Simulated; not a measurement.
One geometry of C18H18LaN3O6⁺, that is La(3-CNacac)3 with one electron fewer, several levels of theory.

```yaml
crystal:
  periodic: [false, false, false]
  atoms:
    - {symbol: La, position_ang: [-0.002076, -0.000678, 0.003167]}
    - {symbol: O, position_ang: [0.483260, -0.489994, 2.330972]}
    - {symbol: C, position_ang: [1.404709, -0.398600, 3.196824]}
    - {symbol: C, position_ang: [1.148341, -0.900734, 4.587043]}
    - {symbol: C, position_ang: [2.700891, 0.177650, 2.880330]}
    - {symbol: C, position_ang: [3.670779, 0.241622, 3.912636]}
    - {symbol: N, position_ang: [4.477559, 0.294993, 4.770945]}
    - {symbol: C, position_ang: [3.063876, 0.692639, 1.570633]}
    - {symbol: C, position_ang: [4.434131, 1.267838, 1.365752]}
    - {symbol: O, position_ang: [2.254790, 0.670534, 0.595005]}
    - {symbol: H, position_ang: [1.886225, -1.683422, 4.860853]}
    - {symbol: H, position_ang: [1.285795, -0.084492, 5.326728]}
    - {symbol: H, position_ang: [0.124520, -1.306777, 4.660212]}
    - {symbol: H, position_ang: [5.212392, 0.512271, 1.601721]}
    - {symbol: H, position_ang: [4.547843, 1.612903, 0.323432]}
    - {symbol: H, position_ang: [4.611017, 2.111577, 2.064964]}
    - {symbol: O, position_ang: [-2.332066, 0.478157, 0.488660]}
    - {symbol: C, position_ang: [-3.200286, 1.397217, 0.395637]}
    - {symbol: C, position_ang: [-4.591487, 1.136070, 0.892568]}
    - {symbol: C, position_ang: [-2.885489, 2.695307, -0.177243]}
    - {symbol: C, position_ang: [-3.920421, 3.662266, -0.243292]}
    - {symbol: N, position_ang: [-4.780978, 4.466528, -0.298452]}
    - {symbol: C, position_ang: [-1.574886, 3.063255, -0.686335]}
    - {symbol: C, position_ang: [-1.371694, 4.435534, -1.257308]}
    - {symbol: O, position_ang: [-0.596957, 2.256988, -0.662271]}
    - {symbol: H, position_ang: [-4.868402, 1.869753, 1.678149]}
    - {symbol: H, position_ang: [-5.329300, 1.276343, 0.075155]}
    - {symbol: H, position_ang: [-4.663999, 0.110296, 1.293765]}
    - {symbol: H, position_ang: [-1.610562, 5.211015, -0.499766]}
    - {symbol: H, position_ang: [-0.328908, 4.552374, -1.599906]}
    - {symbol: H, position_ang: [-2.069673, 4.613654, -2.101780]}
    - {symbol: O, position_ang: [-0.483920, -2.329476, -0.484727]}
    - {symbol: C, position_ang: [-0.389509, -3.193706, -1.407322]}
    - {symbol: C, position_ang: [-0.885688, -4.586323, -1.152318]}
    - {symbol: C, position_ang: [0.184429, -2.873245, -2.703538]}
    - {symbol: C, position_ang: [0.251906, -3.904202, -3.674686]}
    - {symbol: N, position_ang: [0.308207, -4.761420, -4.482429]}
    - {symbol: C, position_ang: [0.693654, -1.561035, -3.065503]}
    - {symbol: C, position_ang: [1.266883, -1.352351, -4.436026]}
    - {symbol: O, position_ang: [0.668172, -0.586311, -2.255507]}
    - {symbol: H, position_ang: [-1.668579, -4.862052, -1.889300]}
    - {symbol: H, position_ang: [-0.066869, -5.322669, -1.292301]}
    - {symbol: H, position_ang: [-1.289764, -4.662488, -0.127940]}
    - {symbol: H, position_ang: [0.511041, -1.588886, -5.213876]}
    - {symbol: H, position_ang: [1.608918, -0.308866, -4.548167]}
    - {symbol: H, position_ang: [2.112198, -2.049058, -4.615186]}
basis:
  gaussian: {orbitals: def2-TZVP, fitting: {mean_field: def2-universal-jkfit}, initial_orbitals: start.molden}
total_charge: 1
magnetization: {spin_polarized: true, initial_magnetization: 1}
hamiltonian: {xc: pbe, dispersion: d4}
scf: {omitted_lower_state_checks: [starts]}
output: {orbitals: {seedname: orbitals}}
```

The file start.molden holds the orbitals of an earlier run on this structure, at another level or in another basis.

```sh
$ dft run in.yaml --threads 2 --pin off --events-out ev --progress --plain --max-ram 32768MiB --backend cuda --devices 0, --max-vram 18GiB
```

Output, abridged:

```
Functional definition: PBE
2594 factors; integrals over basis functions are off by at most 8.7e-1 eV
mean field evaluation 1: about -36541.9446 eV, gradient 1.6e1 eV
mean field evaluation 2: about -36542.5784 eV, gradient 6.7e-1 eV
mean field evaluation 4: about -36542.5733 eV, gradient 2.0e-2 eV
mean field evaluation 8: about -36542.5733 eV, gradient 1.7e-5 eV
mean field -36542.57334831 eV, -1342.9148011046 hartree, gradient 1.7e-5 eV, S^2 0.753958; 0 other end points of the search recorded, 0 dependent functions left out
reference -36542.57345198 eV, -1342.9148049144 hartree; 103, 102 occupied and 882, 883 virtual orbitals, 2594 factors
Total energy: -36544.12505761 eV, -1342.9718253696 hartree
Checks for a lower state left out: starts
```

Hardware: 2 threads of AMD EPYC 7R13 on a shared host and a share (18 GiB) of an NVIDIA H100 80GB HBM3. Wall time 20 s.

First input, but with `hamiltonian: {xc: pbe0, dispersion: d4}` (abridged; 18 s):

```
Functional definition: PBE0
mean field -36542.17283933 eV, -1342.9000826711 hartree, gradient 2.8e-5 eV, S^2 0.767029
Total energy: -36543.52306503 eV, -1342.9497025504 hartree
Checks for a lower state left out: starts
```

Geometry: PBE-D4/def2-SVP.

In the def2 sets La takes a core potential; there is no spin–orbit coupling. Single mean-field runs in def2-TZVP are fitted with def2-universal-jkfit.
